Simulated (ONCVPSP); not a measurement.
# Ra: ONCV pseudisation with PBE, scalar-relativistic reference atom.

* Element: radium
* Generator: ONCVPSP 4.0.1
* Type: optimised norm-conserving Vanderbilt (ONCV)
* Functional: PBE
* Relativity: scalar-relativistic
* Frozen core: [Xe] 4f14 5d10
* Valence charge: 10
* Reference configuration: 6s2 6p6 6d1 7s1
* Partial waves: 6s+7s: rc 2.65 bohr, ncon 5, nbas 9, qcut 5.2 1/bohr, 2 projectors; 6p: rc 2.35 bohr, ncon 4, nbas 9, qcut 3.8 1/bohr, 3 projectors, debl 0.4 Ha; 6d: rc 3.65 bohr, ncon 3, nbas 7, qcut 2.9 1/bohr, 2 projectors, debl 0.5 Ha
* Local potential: polynomial inside 1.55 bohr (lpopt 5, dvloc0 4 Ha)
* Core correction: none

In the p channel the program set the typed energies aside and used -0.594, 0.250, 0.650 Ha.

Results:

```json
{
 "Cutoffs needed": "9.5 Ha and 41 Ha (the cutoffs (Ha) at which the residual kinetic energy of the hardest occupied pseudo-wave falls to 1 and 0.1 mHa per electron)",
 "Ghost test": "no bound ghost flagged; GHOST(+) flagged for s at 48.2 eV, p at 182.9 eV",
 "Configuration tests": "1 of 4 tests not solved or not reliable"
}
```

Generation and tests took about 4.1 s on one core of a shared server CPU.
